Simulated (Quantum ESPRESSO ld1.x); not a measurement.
The numbers below are computed, except where a source is named.
All-electron atom: the neptunium ion Np88+ in [He] 2s2 2p1. Code: ld1.x of Quantum ESPRESSO 7.5. Model: Dirac Kohn-Sham, LDA (Slater exchange, Perdew-Zunger correlation), spin-unpolarised, spherical densities, point nucleus; open shells are shared between the two j in proportion to 2j + 1.

Normalised radial functions P(r) = r R(r) (large component), r in bohr:

```
   r/bohr * 2s1/2, o 2p1/2, + 2p3/2 (the largest magnitude, 4.42, reaches the edge; | marks zero, & curves that meet)
 0.000714                             +o    *
0.0007797                             +o    *
0.0008583                             +o     *
0.0009447                             +o     *
 0.001032                             +o      *
 0.001136                             +o      *
  0.00125                             + o      *
 0.001365                             + o      *
 0.001503                             + o       *
 0.001641                             + o       *
 0.001806                             + o        *
 0.001988                             |+ o       *
 0.002171                             |+ o        *
  0.00239                             |+ o        *
  0.00263                             |+ o         *
 0.002872                             |+  o        *
 0.003162                             |+  o         *
 0.003453                             |+  o         *
 0.003801                             | +  o        *
 0.004184                             | +  o         *
 0.004568                             | +   o        *
 0.005029                             |  +  o        *
 0.005491                             |  +   o       *
 0.006045                             |  +    o      *
 0.006654                             |   +    o    *
 0.007266                             |    +   o    *
 0.007998                             |    +    o  *
 0.008804                             |     +    o*
 0.009613                             |      +   * o
  0.01058                             |       + *   o
  0.01156                             |       *+     o
  0.01272                             |     *   +     o
    0.014                             |   *       +     o
  0.01529                             | *          +     o
  0.01683                            *|             +     o
  0.01853                         *   |               +     o
  0.02023                      *      |                +     o
  0.02227                   *         |                  +    o
  0.02432                *            |                   +    o
  0.02677             *               |                     +   o
  0.02946          *                  |                      +   o
  0.03217       *                     |                       +  o
  0.03542     *                       |                        + o
  0.03867    *                        |                         +o
  0.04257   *                         |                         &
  0.04686  *                          |                        &
  0.05117   *                         |                      o +
  0.05633    *                        |                    o +
    0.062      *                      |                  o  +
   0.0677        *                    |                o  +
  0.07453          *                  |             o  +
  0.08138             *               |           o  +
  0.08958                *            |        o  +
  0.09861                   *         |      o  +
   0.1077                     *       |    o  +
   0.1185                        *    |   o +
   0.1305                         *   | o +
   0.1425                           * | o+
   0.1568                            *|o+
   0.1713                            *|&
   0.1885                             &+
```

2s1/2: eigenvalue -32752 eV, 1 radial node at r = 0.0163 bohr, <r> = 0.0538 bohr, 90 % of the charge inside 0.0849 bohr. 2p1/2: eigenvalue -32370 eV, 0 radial nodes, <r> = 0.0432 bohr, 90 % of the charge inside 0.0729 bohr. 2p3/2: eigenvalue -27956 eV, 0 radial nodes, <r> = 0.0528 bohr, 90 % of the charge inside 0.0853 bohr.

Time and hardware: the run behind this needed 0.81 s of wall time on one thread (processor not recorded).
